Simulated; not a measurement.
System: AlSOH$_{5}$, charge 0, singlet. AlSOH5 (SMILES S.[OH][AlH2]).
B3LYP-D3(BJ)/def2-TZVP minimum from the program:
```
Al
O 1 1.7219
H 2 0.9578 1 122.14
H 1 1.5812 2 115.05 3 -162.27
H 1 1.5861 4 121.77 2 -157.76
S 1 2.6314 4 96.87 5 -104.01
H 6 1.3440 1 92.73 4 -56.95
H 6 1.3449 7 93.16 1 -99.79
```
Charge 0, spin multiplicity 1.

Total energies in hartree. UHF or UKS for unpaired electrons; spin-orbit terms are left out. Correlated methods leave the cores frozen. No relativity. Where a partner has so few electrons that a lower coupled-cluster level is exact, that level stands in.

```csv
species,HF/cc-pV(T+d)Z,CCSD(T)/cc-pV(T+d)Z,HF/cc-pV(Q+d)Z,CCSD(T)/cc-pV(Q+d)Z,CCSD(T)/cc-pV(D+d)Z,CCSDT(Q)/cc-pV(D+d)Z
1: AlSOH5 (SMILES S.[OH][AlH2]),-717.33817,-717.92780,-717.35202,-717.98101,-717.74803,-717.74994
2: Al (doublet),-241.87908,-241.93131,-241.88044,-241.93374,-241.92191,-241.92229
3: H (doublet),-0.49981,-0.49981,-0.49995,-0.49995,-0.49928,-0.49928
4: O (triplet),-74.81176,-74.97396,-74.81729,-74.99357,-74.90995,-74.91013
5: S (triplet),-397.50938,-397.65444,-397.51264,-397.66785,-397.60412,-397.60456
```

Problem. Work out the atomisation energy (electronic, to ground-state atoms) in kcal/mol: take Hartree-Fock from cc-pV(Q+d)Z, extrapolate the CCSD(T) correlation energy as X^-3 (X = 3, 4), and add CCSDT(Q) - CCSD(T) in cc-pV(D+d)Z. 1 hartree = 627.51 kcal/mol.

Solution. 
Species 1: correlation (64·(-0.62899) - 27·(-0.58963))/37 = -0.65771; step -0.00191; E1 = -717.35202 + (-0.65771) + (-0.00191) = -718.01164
Species 2: correlation (64·(-0.05330) - 27·(-0.05223))/37 = -0.05408; step -0.00038; E2 = -241.88044 + (-0.05408) + (-0.00038) = -241.93490
Species 3: correlation (64·(0.00000) - 27·(0.00000))/37 = 0.00000; step +0.00000; E3 = -0.49995 + (0.00000) + (+0.00000) = -0.49995
Species 4: correlation (64·(-0.17628) - 27·(-0.16220))/37 = -0.18655; step -0.00018; E4 = -74.81729 + (-0.18655) + (-0.00018) = -75.00402
Species 5: correlation (64·(-0.15521) - 27·(-0.14506))/37 = -0.16262; step -0.00044; E5 = -397.51264 + (-0.16262) + (-0.00044) = -397.67570
-1·E1 +1·E2 +5·E3 +1·E4 +1·E5 = 0.89727 hartree = 563.0 kcal/mol.
